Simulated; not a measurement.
The numbers below are computed, except where a source is named.
Ionisation ladder of mendelevium, from Md86+ to Md89+. Each ion is in the ground configuration listed by NIST, and IE = E(next ion) - E(this ion). Level of theory: Dirac Kohn-Sham, PBEsol, spin-unpolarised, spherical densities, finite nucleus; open shells fill j = l - 1/2 first; Fermi nuclear charge, rms radius 5.89 fm (estimated from 0.836 A^(1/3) + 0.57 fm) (a radial shooting solver on a logarithmic mesh with Libxc functionals).

species  configuration  E (hartree)  IE, Delta-SCF (eV)  -e(HOMO) (eV)   HOMO  IE, NIST (eV)    kind  error (eV)
Md86+     [Ne] 3s2 3p3  -25388.6497             12699.3        12609.0  3p3/2          12680  theory       +19.3
Md87+     [Ne] 3s2 3p2  -24921.9586             14624.7        14519.8  3p1/2          14560  theory       +64.7
Md88+     [Ne] 3s2 3p1  -24384.5094             14834.2        14729.6  3p1/2          14800  theory       +34.2
Md89+         [Ne] 3s2  -23839.3636             15290.3        15196.0  3s1/2          15200  theory       +90.3

Reference values: NIST Atomic Spectra Database (exp. = measured, semi-emp. = semi-empirical, theory = theoretical value adopted there). The ionisation energy per charge of the ion left behind rises most, in proportion, at Md87+ ([Ne] 3s2 3p2), from 145.97 to 166.19 eV. Spin polarisation and multiplet splitting are left out, so open shells lie too high by an amount that depends on their filling.

Beside tabulated values, note that spin-unpolarised runs miss the spin-polarisation part of the exchange energy of open shells.

Run times: 5 timed runs behind this needed 0.03 to 2.4 s of wall time each (median 0.04 s), on one thread (processor not recorded).
